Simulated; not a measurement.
Relaxation of CH$_{7}$FSi$_{2}$ (11 atoms, charge 0, multiplicity 1), to a largest force component of 0.03 eV/Å in at most 50 steps.

Level of theory: RHF/6-31G* in the program.

```xyz
11
Properties=species:S:1:pos:R:3:forces:R:3
Si -0.964 0.422 -0.063 -0.22 0.03 -0.27
Si 1.567 -0.116 2.186 0.23 -0.03 0.41
H 0.421 -0.798 2.808 -0.01 -0.01 0.00
H 2.824 -0.742 2.639 0.00 0.01 0.00
H 1.565 1.314 2.527 0.00 0.01 0.00
H 1.478 -0.270 0.729 0.02 -0.03 -0.23
F -0.482 1.103 -1.444 0.00 0.01 0.04
C -1.055 -1.383 -0.670 0.07 0.06 0.10
H -1.226 -2.083 0.141 -0.05 -0.02 0.02
H -1.874 -1.481 -1.380 -0.10 -0.01 -0.04
H -0.154 -1.680 -1.196 0.08 -0.01 -0.05
```

Where does it end, and by what steps?

The forces met the threshold. The force dipped under the threshold on the way, but the program's further checks kept it going. After 8 steps the energy has fallen by 0.106 eV; F7 moved furthest, 0.76 Å.

```tsv
step	energy less start (eV)	largest force component (eV/Å)	accepted
0	0.0000	0.413	yes
1	-0.0581	0.329	yes
2	-0.0812	0.266	yes
3	-0.0896	0.295	yes
4	-0.0999	0.074	yes
5	-0.1017	0.079	yes
6	-0.1044	0.028	yes
7	-0.1055	0.037	yes
8	-0.1057	0.029	yes
```

```xyz
11
Properties=species:S:1:pos:R:3
Si -1.363 0.457 -0.554
Si 1.930 -0.090 2.602
H 0.805 -0.787 3.253
H 3.203 -0.705 3.022
H 1.917 1.336 2.976
H 1.792 -0.213 1.136
F -0.984 1.028 -2.012
C -1.308 -1.400 -0.961
H -1.514 -2.019 -0.092
H -2.042 -1.640 -1.732
H -0.334 -1.681 -1.362
```

Time of the run: 17 s on 1 thread of Arm Neoverse V1, with other jobs on the host, peak memory 0.15 GiB.
